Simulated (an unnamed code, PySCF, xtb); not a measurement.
Energy difference R1 → P1 + P2, each structure at its B3LYP-D3(BJ)/def2-SVP stationary point, reached from a drawn start (curvature not checked).
R1: H12Si5 (SMILES [SiH3][Si]([SiH3])([SiH3])[SiH3]), charge 0, multiplicity 1.
P1, SiH2 (SMILES [SiH2]) (charge 0, multiplicity 1):
```xyz
3

Si     0.611    -0.135    -0.344
H     -0.840     0.095    -0.787
H      0.229     0.040     1.131
```
P2: H10Si4 (SMILES [SiH3][SiH]([SiH3])[SiH3]), charge 0, multiplicity 1.

P less R. No zero-point or thermal terms.

Correlated levels freeze the cores. CBS: X⁻³ extrapolation of the correlation energy, Hartree–Fock from the larger set.

Codes used: unnamed code (Gaussian basis) for Hartree–Fock, density functionals and correlated methods; PySCF for the D3/D4 terms; xtb for the GFN methods. All values are computed, each at the level named.

The comparison value is 2.662 eV (MP2/CBS(cc-pV(T+d)Z, cc-pV(Q+d)Z) + ΔCCSD(T)/cc-pV(T+d)Z). It is a level with limits of its own, not the exact answer.

Task: Order these levels by how close they come to the comparison value for the reaction energy, closest first: BLYP/def2-TZVPP, PBE-D4/def2-TZVPP, GFN1-xTB, PBE-D3(BJ)/def2-TZVPP, HF/cc-pV(D+d)Z. Give each level's value less the comparison value.

Result: GFN1-xTB (-0.058 eV), PBE-D3(BJ)/def2-TZVPP (0.138 eV), PBE-D4/def2-TZVPP (0.147 eV), BLYP/def2-TZVPP (-0.373 eV), HF/cc-pV(D+d)Z (-0.388 eV)

The unnamed code is a quantum-chemistry and plane-wave program.
